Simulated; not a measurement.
A set of 12 reactions (substitution), with CCSD(T)/CBS values in kJ/mol:

```json
{"reaction": "`CC(O)O` + H–F → `OC(O)F` + CH₄", "ΔE": "3.7"}
{"reaction": "`FC([SiH3])[SiH2]S` + `NC=O` → `O=CNC(F)[SiH3]` + `[SiH3]S`", "ΔE": "31.3"}
{"reaction": "`CCCCSCCCC` + `C=CC(=O)O` → `C=CC(=O)OCCCC` + `CCCCS`", "ΔE": "28.7"}
{"reaction": "`O=COCF` + `NC=O` → `O=CNCF` + `O=CO`", "ΔE": "-21.0"}
{"reaction": "`C=C(O)CO` + NH₃ → `C=C(N)O` + CH₃OH", "ΔE": "24.6"}
{"reaction": "`C=C(N)[Te]C` + `[NH]=[Mo](=[NH])([NH2])[OH]` → `C[O][Mo](=[NH])(=[NH])[NH2]` + `C=C(N)[TeH]`", "ΔE": "62.8"}
{"reaction": "`FCC(F)CF` + `N=CF` → `F/C=N\\CF` + `FCCF`", "ΔE": "24.8"}
{"reaction": "`CCCCC(CC)CO` + `OCF` → `CCCOCF` + `CCC(C)CO`", "ΔE": "27.9"}
{"reaction": "`C[SiH](Cl)S[SiH2]Cl` + `[CH3][Ge]([OH])([OH])[Cl]` → `C[O][Ge]([CH3])([OH])[Cl]` + `Cl[SiH2]S[SiH2]Cl`", "ΔE": "109.5"}
{"reaction": "`CC(=N)[SiH3]` + H₂Se → `N=C([SiH3])[SeH]` + CH₄", "ΔE": "-9.8"}
{"reaction": "`CCS` + `C=N` → `C=NCS` + CH₄", "ΔE": "6.6"}
{"reaction": "`[CH3][Al]([NH2])[Cl]` + `[OH][Ti]([F])([F])[SeH]` → `C[Se][Ti]([OH])([F])[F]` + `[NH2][AlH][Cl]`", "ΔE": "50.8"}
```

Computed with an electronic-structure code on PBE0-D4/def2-TZVP structures; ΔE is electronic, products minus reactants. CCSD(T)/CBS adds triple-zeta CCSD(T) − MP2 to the extrapolated MP2 energy (def2 sets, frozen cores). This one scheme is used for every species. Functionals use def2-TZVPP. B3LYP here is the variant with VWN-RPA as its local correlation; programs differ in this. def2 core potentials past Kr. For Ge, Mo, Se, Te, Ti outer-core shells are correlated without core-valence functions, which leaves a few kJ/mol of doubt a bond. Scalar relativity is left out up to krypton. Each species was taken in one conformer, which may not be the lowest.

Problem. Give the mean, mean absolute and largest difference (level minus CCSD(T)/CBS, kJ/mol) for: r2SCAN-D4, PBE0-D4, B3LYP-D4, B2PLYP, B3LYP, MP2/def2-TZVPP, SCS-MP2/def2-TZVPP, CCSD/def2-TZVPP, CCSD(T)/def2-TZVPP, HF/def2-QZVPP, SCS-MP2/def2-QZVPP, HF/CBS(def2), MP2/CBS(def2), CCSD/CBS(def2). (Best estimate.)

Solution. The program gave:
| level | mean | mean absolute | largest |
| --- | --- | --- | --- |
| r2SCAN-D4 | -5.2 | 6.6 | -20.2 |
| PBE0-D4 | -3.5 | 4.3 | -12.2 |
| B3LYP-D4 | -6.5 | 6.7 | -15.9 |
| B2PLYP | -5.7 | 6.1 | -14.6 |
| B3LYP | -8.3 | 9.1 | -21.1 |
| MP2/def2-TZVPP | -0.4 | 2.5 | -6.3 |
| SCS-MP2/def2-TZVPP | -3.1 | 3.2 | -5.6 |
| CCSD/def2-TZVPP | -2.4 | 3.8 | -8.2 |
| CCSD(T)/def2-TZVPP | -2.4 | 2.7 | -7.5 |
| HF/def2-QZVPP | -8.6 | 13.3 | -27.3 |
| SCS-MP2/def2-QZVPP | -1.6 | 1.7 | -3.4 |
| HF/CBS(def2) | -8.6 | 13.3 | -27.2 |
| MP2/CBS(def2) | 2.0 | 4.5 | 8.0 |
| CCSD/CBS(def2) | 0.1 | 1.4 | 4.0 |

The largest T1 diagnostic in the set is 0.023, for `[OH][Ti]([F])([F])[SeH]` (customary mark 0.02).

CCSD(T)/CBS is a level of theory with its own doubt, and the functionals carry their triple-zeta basis error, so these figures describe this set and don't rank the functionals.

Wall times of runs on species here (2 to 27 atoms): PBE0-D4/def2-TZVPP single point (45 runs), 0.15 to 17 s each on 2 to 5 threads, plus one NVIDIA H100 GPU for 9 of the runs; B3LYP-D4/def2-TZVPP single point (45 runs), 0.25 to 23 s each on 2 to 5 threads, plus one NVIDIA H100 GPU for 9 of the runs; MP2/def2-QZVPP single point (35 runs), 3.1 to 76 s each on 2 to 5 threads, plus one NVIDIA H100 GPU for 11 of the runs; CCSD(T)/def2-QZVPP single point (9 runs), 0.75 s to 8 min each on 2 threads, plus one NVIDIA H100 GPU for one of the runs; PBE0-D4/def2-TZVP relaxation (45 runs), 0.76 s to 3 min each on 2 to 5 threads, plus one NVIDIA H100 GPU for 12 of the runs; PBE0-D4/def2-TZVP vibrational analysis (27 runs), 1.2 s to 4.7 min each on 2 to 4 threads. They ran on various AMD EPYC, Arm Neoverse and Intel Xeon processors (where recorded). Some hosts and some GPUs were shared with other jobs. The program was a development build.
